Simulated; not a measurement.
`CB(C)[SiH3]` → `CB[SiH3]` + `[CH2]` (triplet) at 500 K and 1 bar (formal loss of a carbene).

Isolated molecules relaxed with PBE0-D4/def2-TZVP; ΔE leaves out vibrations. CCSD(T)/CBS is the MP2 limit (def2-TZVPP, def2-QZVPP) plus CCSD(T) − MP2 in def2-TZVPP, frozen cores. This one scheme is used for every species. Triplets are unrestricted, without spin–orbit coupling.

```tsv
species	CCSD(T)/CBS energy (Eh)	H − E (kJ/mol)	S (J/(mol·K))
`CB(C)[SiH3]`	-395.38582	315.6	429.1
`CB[SiH3]`	-356.10570	230.4	372.1
`[CH2]` (triplet)	-39.09499	62.7	213.9
```

H − E and S are ideal-gas, rigid-rotor, harmonic terms from PBE0-D4/def2-TZVP, for one conformer and one mirror image of each species, with the whole ground term of open shells counted as degenerate. 1 Eh = 2625.50 kJ/mol, R = 8.31446 J/(mol·K).

By hand: ΔE, ΔH, ΔS and ΔG.

ΔE = (-356.10570) + (-39.09499) − (-395.38582) = 0.18513 Eh = 486.1 kJ/mol. Δ(H − E) = 230.4 + 62.7 − 315.6 = -22.5, so ΔH = 463.6 kJ/mol. ΔS = 372.1 + 213.9 − 429.1 = 156.9 J/(mol·K). ΔG = 463.6 − 500 × (156.9)/1000 = 385.2 kJ/mol.

By hand: the equilibrium constant, and the temperature at which ΔG would vanish if ΔH and ΔS stayed fixed.

log₁₀ K = −ΔG/(RT ln 10) = -40.2. ΔG = 0 at ΔH/ΔS = 2955 K, far beyond where these terms or the molecules hold.

The number of gas molecules changes by +1, which sets the sign of ΔS. A doubt of 5 kJ/mol in ΔE shifts log₁₀ K by 0.5 here. Other conformers and mirror images would add mixing entropy, several J/(mol·K) or more a flexible species. Modes under 60 cm⁻¹, often nearly free rotors, make the harmonic entropy too high. A triplet takes part, so the spin changes. These are equilibria of isolated gas molecules and say nothing of rates. Largest T1 diagnostic: 0.012 (customary marks: 0.02 for closed shells, 0.045 for open ones).

Wall-clock times of runs on species here (3 to 13 atoms): PBE0-D4/def2-TZVPP single point (3 runs), 0.5 to 2.9 s each; PBE0-D4/def2-TZVP relaxation (3 runs), 2.4 to 44 s each; MP2/def2-QZVPP single point (2 runs), 18 to 21 s each; PBE0-D4/def2-TZVP vibrational analysis (3 runs), 1.9 s to 1.8 min each. They ran on 2 to 4 threads of AMD EPYC 7R13 or Arm Neoverse V2 (where recorded). Some hosts were shared, so the times are rough. The program was a development build.
